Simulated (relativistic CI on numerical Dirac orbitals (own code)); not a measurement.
# Th⁷³⁺: sensitivity of the levels to the model

Base calculation: Dirac-Coulomb-Breit CI, orbitals from a KLI potential per configuration, a model potential for QED, unscaled Slater integrals.

Configurations in the expansion (outside the closed core [Ne]): 3s2 3p5, 3s2 3p4 3d, 3s 3p6, 3s 3p5 3d, 3s 3p4 3d2, 3p6 3d, 3s2 3p3 3d 4p, 3s2 3p4 4s, 3s 3p4 3d 4s, 3p6 4s, 3s2 3p4 4p, 3p6 4p, 3s2 3p3 3d2, 3s2 3p2 3d3, 3s 3p3 3d3, 3s2 3p2 3d2 4s, 3s2 3p2 3d2 4p. Double excitations out of closed p, d and f shells are left out; levels of such configurations are missing from the list, as are those of other unlisted configurations, and high levels can miss mixing partners.

Variants: (1) valence Slater integrals scaled by 0.9; (2) configuration mixing switched off; (3) non-relativistic limit. Shifts of the energy above 3s2 3p5 2P°_3/2, in eV, for the lowest level and the first level of each name with at least 55 % of one term (blank where a level changes its place among those of its configuration and J or its character, or is not in the variant):

```tsv
Level	Base	Δ(1)	Δ(2)	Δ(3)
3s2 3p5 2P°_3/2	0.00	0.00	0.00	0.00
3s2 3p4 3d 4F_9/2	504.15	+0.90	-3.51	-223.11
3s2 3p4 3d 2P_1/2	515.86	+0.17	-0.28	-232.64
3s2 3p4 3d 2D_5/2	542.29	-2.58	-2.56	
3s2 3p5 2P°_1/2	911.81	+0.47	+2.41	-911.81
3s 3p6 2S_1/2	1175.19	+4.67	+34.74	-983.56
3s2 3p4 3d 4D_1/2	1202.18	+3.36	-4.02	
3s2 3p4 3d 2G_7/2	1224.35	+0.79	-1.80	-928.25
```

At this charge energies of transitions that change n are usually good to better than 1 %, and those within a shell (Δn = 0) to a few per cent.

Ionisation energy from the two ground configurations alone: base 9368.61 eV. The NIST ASD value (theoretical) is 9370 eV.

LS names give the leading component of a level, which can be under half, so a name can repeat, a term be missing and a line seem to break the LS rules.

Time and hardware: 4 timed runs behind this took 0.92 to 1.3 s of wall time each, on one thread of Arm Neoverse V2. The hosts were shared, so the times are rough.
